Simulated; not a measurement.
Hs II, configuration [Rn] 5f14 6d5 7s2. Calculated with a radial shooting solver on a logarithmic mesh with Libxc functionals: non-relativistic Kohn-Sham, r2SCAN, spin-polarised, spherical densities, point nucleus; open shells are filled with parallel spins first (spin-orbit coupling, left out, can overturn this in heavy ions); meta-GGA in the generalised Kohn-Sham scheme; relativity is left out, which matters for an element this heavy.

Unscreened Slater integrals over Kohn-Sham orbitals (hartree). They are taken over the spin-up orbitals. Empty in this configuration: 7p.

integral       value
F0(7s,7s)    0.28639
F0(7s,6d)    0.33892
G2(7s,6d)   0.065498
F0(7s,6p)    0.35303
G1(7s,6p)   0.024748
F0(7s,5f)    0.37180
G3(7s,5f)   0.012609
F0(7s,7p)    0.25926
G1(7s,7p)    0.17067
F0(6d,6d)    0.49277
F2(6d,6d)    0.26369
F4(6d,6d)    0.17687
F0(6d,6p)    0.55171
F2(6d,6p)    0.28368
G1(6d,6p)    0.34136
G3(6d,6p)    0.21421
F0(6d,5f)    0.61785
F2(6d,5f)    0.17711
F4(6d,5f)   0.086529
G1(6d,5f)   0.057291
G3(6d,5f)   0.052384
G5(6d,5f)   0.042457
F0(6d,7p)    0.29237
F2(6d,7p)   0.097643
G1(6d,7p)   0.038808
G3(6d,7p)   0.033078
F0(6p,6p)    0.64430
F2(6p,6p)    0.35490
F0(6p,5f)    0.77093
F2(6p,5f)    0.28298
G2(6p,5f)    0.11494
G4(6p,5f)   0.094674
F0(6p,7p)    0.30144
F2(6p,7p)   0.074166
G0(6p,7p)   0.012338
G2(6p,7p)   0.017383
F0(5f,5f)     1.1821
F2(5f,5f)    0.60293
F4(5f,5f)    0.40170
F6(5f,5f)    0.29840
F0(5f,7p)    0.31398
F2(5f,7p)   0.039654
G2(5f,7p)  0.0090727
G4(5f,7p)  0.0082984
F0(7p,7p)    0.23993
F2(7p,7p)    0.13172

Derived for the open shells (J is the average intra-shell exchange parameter used in DFT+U). 6d: Racah B = F2/49 - 5 F4/441 = 0.003376 hartree, C = 35 F4/441 = 0.01404 hartree, C/B = 4.16, F4/F2 = 0.671, J = (F2 + F4)/14 = 0.03147 hartree.

Cost: the calculation behind this took 0.33 s on one thread (processor not recorded).
